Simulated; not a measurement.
Frontier orbitals of CH7AlFGaSi2, SMILES `C[Si]1([SiH2]F)[AlH][GaH]1`.

Z-matrix (Å, degrees):
```
Si
Si 1 2.319
Al 1 2.599 2 60.8
F 1 1.606 2 123.6 3 111.7
H 1 1.486 2 113.3 3 -118.4
H 1 1.556 2 107.7 3 -7.3
Ga 2 2.338 1 87.9 3 -59.6
C 2 1.893 1 111.8 3 142.2
H 3 1.587 1 125.2 2 -139.3
H 7 1.563 2 140.1 1 -140.5
H 8 1.092 2 111.2 1 -43.1
H 8 1.092 2 109.3 1 -163.0
H 8 1.092 2 110.4 1 78.0
```

Total charge 0; spin multiplicity 1. Correlated methods include outer-core shells of Ga, which these sets cover unevenly. Scalar relativity is left out up to krypton. All single points use the PBE0-D4/def2-TZVP geometry. It is one conformer, not always the lowest. Basis def2-TZVPP.

Task: Compute the vertical ionisation energy as the energy of the cation minus that of the neutral molecule, at each level. (Estimate.)

Result: The calculation gave: 
```tsv
level	IE (eV)	difference from CCSD(T)/def2-TZVPP
PBE-D4/def2-TZVPP	7.61	-0.13
r2SCAN-D4/def2-TZVPP	7.61	-0.13
PBE0-D4/def2-TZVPP	7.67	-0.07
B3LYP-D4/def2-TZVPP	7.72	-0.02
ωB97X-V/def2-TZVPP	7.71	-0.03
ωB97M-V/def2-TZVPP	7.74	0.00
B2PLYP/def2-TZVPP	7.66	-0.08
HF/def2-TZVPP	6.83	-0.91
MP2/def2-TZVPP	7.76	0.02
CCSD/def2-TZVPP	7.68	-0.06
CCSD(T)/def2-TZVPP	7.74	0.00
HF/def2-QZVPP	6.81	-0.93
MP2/def2-QZVPP	7.82	0.08
```

B3LYP here is the variant with VWN-RPA as its local correlation; programs differ in this.

Wall-clock times of runs on this molecule (13 atoms): PBE0-D4/def2-TZVPP single point, 2.4 s; PBE-D4/def2-TZVPP single point, 3 s; wB97X-V/def2-TZVPP single point, 6 s; MP2/def2-QZVPP single point, 7.5 s; wB97M-V/def2-QZVPP single point, 10 s; PBE0-D4/def2-TZVP vibrational analysis, 1.7 min. They ran on one NVIDIA H100 GPU, with 2 threads of AMD EPYC 7R13. The hosts and some GPUs were shared, so the times are rough. The program was a development build.
